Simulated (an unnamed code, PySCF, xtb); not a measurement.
Energy difference R1 + R2 → P1, each structure at its B3LYP-D3(BJ)/def2-SVP stationary point, reached from a drawn start (curvature not checked).
R1: C4H9F5O6Si2 (SMILES O[Si](O)(O)O[Si](O)(O)CCC(F)(F)C(F)(F)F), charge 0, multiplicity 1.
P1, C4H11F5O7Si2 (SMILES O.O[Si](O)(O)O[Si](O)(O)CCC(F)(F)C(F)(F)F) (charge 0, multiplicity 1):
```
atom    x (Å)    y (Å)    z (Å)
----  -------  -------  -------
O     -0.0558  -1.1893   1.0089
Si    -0.4043   0.1459   0.0426
O     -0.2250   1.5693   0.8541
C      0.6658   0.1971  -1.4876
C      2.0560   0.8291  -1.3303
C      3.0075  -0.0088  -0.5056
F      3.0984  -1.2728  -0.9892
F      2.5699  -0.1150   0.7931
C      4.4439   0.5541  -0.4277
F      5.2124  -0.2141   0.3411
F      4.4267   1.7902   0.0797
F      4.9796   0.6061  -1.6525
O     -1.9828  -0.1019  -0.3845
Si    -3.4148   0.2813   0.3571
O     -4.4754   1.0164  -0.6669
O     -4.1246  -1.0365   0.9985
O     -2.9269   1.4305   1.4749
H      0.8416  -1.1999   1.3684
H     -1.0480   1.8231   1.3151
H      0.7516  -0.8151  -1.9137
H      0.0980   0.7931  -2.2206
H      2.5335   0.9721  -2.3121
H      1.9863   1.8157  -0.8484
H     -5.1455   0.4342  -1.0437
H     -3.4933  -1.7404   1.3063
H     -3.6241   1.8435   1.9982
O     -2.2039  -2.7977   1.5657
H     -2.1654  -3.3483   0.7712
H     -1.3815  -2.2619   1.5076
```
R2: H2O (SMILES O), charge 0, multiplicity 1.

P less R. No zero-point or thermal terms. One arrangement of each flexible species, with no search for the lowest. No counterpoise correction.

Run with the unnamed code; PySCF for the D3/D4 terms; xtb for the GFN methods. Each number belongs to the level named beside it.

Estimate the reaction energy that GFN2-xTB returns for this input.

-52 kJ/mol

What is the computed reaction energy (PBE0-D3(BJ)/def2-TZVPP)?

-56 kJ/mol

Predict the reaction energy from PBE/def2-TZVPP.

-53 kJ/mol
